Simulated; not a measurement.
The einsteinium ion Es22+, configuration [Xe] 4f14 5d9 (the NIST ground configuration). Calculated with a radial shooting solver on a logarithmic mesh with Libxc functionals: scalar-relativistic Kohn-Sham, BLYP, spin-polarised, spherical densities, finite nucleus; open shells are filled with parallel spins first (spin-orbit coupling, left out, can overturn this in heavy ions); Fermi nuclear charge, rms radius 5.85 fm (estimated from 0.836 A^(1/3) + 0.57 fm).

Normalised radial functions P(r) = r R(r), r in bohr:

| r | 5s up |
|---|---|
| 0.002031 | 0.2835 |
| 0.003079 | 0.3249 |
| 0.004668 | 0.3369 |
| 0.007075 | 0.2855 |
| 0.01073 | 0.1315 |
| 0.01626 | -0.1359 |
| 0.02445 | -0.4180 |
| 0.03706 | -0.4660 |
| 0.05618 | -0.0034 |
| 0.08517 | 0.6421 |
| 0.1291 | 0.3455 |
| 0.1957 | -0.8307 |
| 0.2967 | -0.4487 |
| 0.4497 | 1.3470 |
| 0.6817 | 1.3408 |
| 1.033 | 0.3139 |
| 1.554 | 0.0157 |
| 2.356 | 0.0001 |

5s up: eigenvalue -905.70 eV, 4 radial nodes at r = 0.0134, 0.0563, 0.146, 0.329 bohr, <r> = 0.565 bohr, 90 % of the charge inside 0.791 bohr.

The run behind this took 0.37 s on one thread (processor not recorded).
